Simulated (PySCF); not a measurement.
Someone meant to run CCSD/STO-3G in PySCF on C6H9FO (SMILES C=C1C[C@H](O)C[C@@H]1F), singlet, geometry from GFN2-xTB.

The PySCF input:
```python
from pyscf import gto, scf, cc

mol = gto.M(
    atom='''
C     2.226637    0.910633    0.518307
C     1.084620    0.304703    0.250074
C     0.796749   -0.599825   -0.913205
C    -0.594963   -1.184003   -0.641043
O    -1.236344   -1.462833   -1.860075
C    -1.289654   -0.095549    0.192617
C    -0.172941    0.447181    1.078751
F    -0.404785    1.757068    1.445029
H     3.091529    0.788779   -0.110356
H     2.328743    1.563369    1.367853
H     0.744831   -0.024375   -1.840261
H     1.554710   -1.370884   -1.040438
H    -0.506350   -2.103953   -0.039906
H    -2.126103   -1.786536   -1.684893
H    -2.141390   -0.466934    0.761433
H    -1.625843    0.702173   -0.472841
H    -0.088996   -0.111420    2.021746
''',
    basis='sto-3g',
    charge=0,
    spin=0,
    verbose=4,
)

mf = scf.RHF(mol)
mf.max_cycle = 3
mf.kernel()

mycc = cc.CCSD(mf)
mycc.kernel()
print('E(CCSD) = %.10f' % mycc.e_tot)
mf.analyze()
```

The log (banner, timings and long lists left out):

```
MO #16  energy= -0.68763777914133  occ= 2
MO #17  energy= -0.651576423063459 occ= 2
MO #18  energy= -0.611359321772857 occ= 2
MO #19  energy= -0.578406027373018 occ= 2
MO #20  energy= -0.574238905085764 occ= 2
MO #21  energy= -0.535896070166949 occ= 2
MO #22  energy= -0.522263471539629 occ= 2
MO #23  energy= -0.500051692413109 occ= 2
MO #24  energy= -0.474132622351006 occ= 2
MO #25  energy= -0.466859695944641 occ= 2
MO #26  energy= -0.455993123166239 occ= 2
MO #27  energy= -0.401757434196616 occ= 2
MO #28  energy= -0.380344187570729 occ= 2
MO #29  energy= -0.36400731540901  occ= 2
MO #30  energy= -0.339312051058239 occ= 2
MO #31  energy= -0.303734104305287 occ= 2
MO #32  energy= 0.305144932095763  occ= 0
MO #33  energy= 0.53343808072696   occ= 0
MO #34  energy= 0.564286365661374  occ= 0
MO #35  energy= 0.582942613255671  occ= 0
MO #36  energy= 0.628944844899905  occ= 0
MO #37  energy= 0.636842716156516  occ= 0
MO #38  energy= 0.676610061993806  occ= 0
MO #39  energy= 0.695650387497312  occ= 0
 ** Mulliken pop on meta-lowdin orthogonal AOs  **
 ** Mulliken pop  **
 ** Mulliken atomic charges  **
charge of    0C =     -0.12771
charge of    1C =      0.02745
charge of    2C =     -0.06645
charge of    3C =      0.10380
charge of    4O =     -0.23521
charge of    5C =     -0.08372
charge of    6C =      0.11082
charge of    7F =     -0.14167
charge of    8H =      0.04236
charge of    9H =      0.04594
charge of   10H =      0.04710
charge of   11H =      0.03860
charge of   12H =      0.00932
charge of   13H =      0.13629
charge of   14H =      0.02912
charge of   15H =      0.04092
charge of   16H =      0.02304
Dipole moment(X, Y, Z, Debye): -0.61986, -1.42851,  0.61940
```

Task: What went wrong, and how is it mended?

Result: max_cycle is too small for the SCF. The run doesn't converge: `SCF not converged.`. Mend: leave the default of 50.
```diff
 mf = scf.RHF(mol)
-mf.max_cycle = 3
 mf.kernel()
```
The mended run converges to -401.99903 Eh.
